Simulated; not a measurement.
Reactions of H5OSbSi (`[SiH3][O][SbH2]`).

Computed with an electronic-structure code on PBE0-D4/def2-TZVP structures; ΔE is electronic, products minus reactants. CBS: MP2 limit from def2 TZ/QZ plus the TZ coupled-cluster correction, frozen cores. This one scheme is used for every species. Functionals use def2-TZVPP. Elements past krypton have def2 core potentials. For Ga, Ge, Sb, Se outer-core shells are correlated without core-valence functions, which leaves a few kJ/mol of doubt a bond. Scalar relativity is left out up to krypton. Each species was taken in one conformer, which may not be the lowest.

```json
{"reaction": "`[SiH3][O][SbH2]` + `[SiH3]SS` → `[SiH3]SS[SiH3]` + `[OH][SbH2]`", "CCSD(T)/CBS(def2) (eV)": "?"}
{"reaction": "`[SiH3][O][SbH2]` + `NC(Cl)=[Se]` → `[SiH3]NC(Cl)=[Se]` + `[OH][SbH2]`", "CCSD(T)/CBS(def2) (eV)": "0.52"}
{"reaction": "`[SiH3][O][SbH2]` + `C=C[SiH2]N` → `C=C[SiH2]N[SiH3]` + `[OH][SbH2]`", "CCSD(T)/CBS(def2) (eV)": "0.43"}
{"reaction": "`[SiH3][O][SbH2]` + `CC(O)O` → `CC(O)O[SiH3]` + `[OH][SbH2]`", "CCSD(T)/CBS(def2) (eV)": "0.23"}
{"reaction": "`[SiH3][O][SbH2]` + `NC(O)(O)F` → `OC(O)(F)N[SiH3]` + `[OH][SbH2]`", "CCSD(T)/CBS(def2) (eV)": "?"}
{"reaction": "`[SiH3][O][SbH2]` + H₂S → `[SH][SbH2]` + silanol", "CCSD(T)/CBS(def2) (eV)": "-0.38"}
{"reaction": "`[SiH3][O][SbH2]` + `C=C=N` → `C=C=[N][SbH2]` + silanol", "CCSD(T)/CBS(def2) (eV)": "0.01"}
{"reaction": "`[SiH3][O][SbH2]` + `[OH][GaH2]` → `[GaH2][O][SbH2]` + silanol", "CCSD(T)/CBS(def2) (eV)": "0.04"}
{"reaction": "`[SiH3][O][SbH2]` + H₂O → `[OH][SbH2]` + silanol", "CCSD(T)/CBS(def2) (eV)": "0.18"}
{"reaction": "`[SiH3][O][SbH2]` + `[OH][Ge][F]` → `[F][Ge][O][SiH3]` + `[OH][SbH2]`", "CCSD(T)/CBS(def2) (eV)": "?"}
```

Problem. Fill in the missing values. (An estimate is asked.)

Solution. The calculation gave: `[SiH3][O][SbH2]` + `[SiH3]SS` → `[SiH3]SS[SiH3]` + `[OH][SbH2]`: +0.39 eV; `[SiH3][O][SbH2]` + `NC(O)(O)F` → `OC(O)(F)N[SiH3]` + `[OH][SbH2]`: +0.59 eV; `[SiH3][O][SbH2]` + `[OH][Ge][F]` → `[F][Ge][O][SiH3]` + `[OH][SbH2]`: +0.02 eV.

Largest T1 diagnostic: 0.016, for `[GaH2][O][SbH2]`.

Wall times of runs on species here (3 to 14 atoms): PBE0-D4/def2-TZVPP single point (22 runs), 0.2 to 6.5 s each; PBE0-D4/def2-TZVP relaxation (22 runs), 0.6 s to 2 min each; CCSD(T)/def2-TZVPP single point (22 runs), 0.3 s to 11 min each; PBE0-D4/def2-TZVP vibrational analysis (19 runs), 0.8 s to 5.3 min each. They ran on 2 to 4 threads of various AMD EPYC, Arm Neoverse and Intel Xeon processors (where recorded). Some hosts were shared, so the times are rough. The program was a development build.
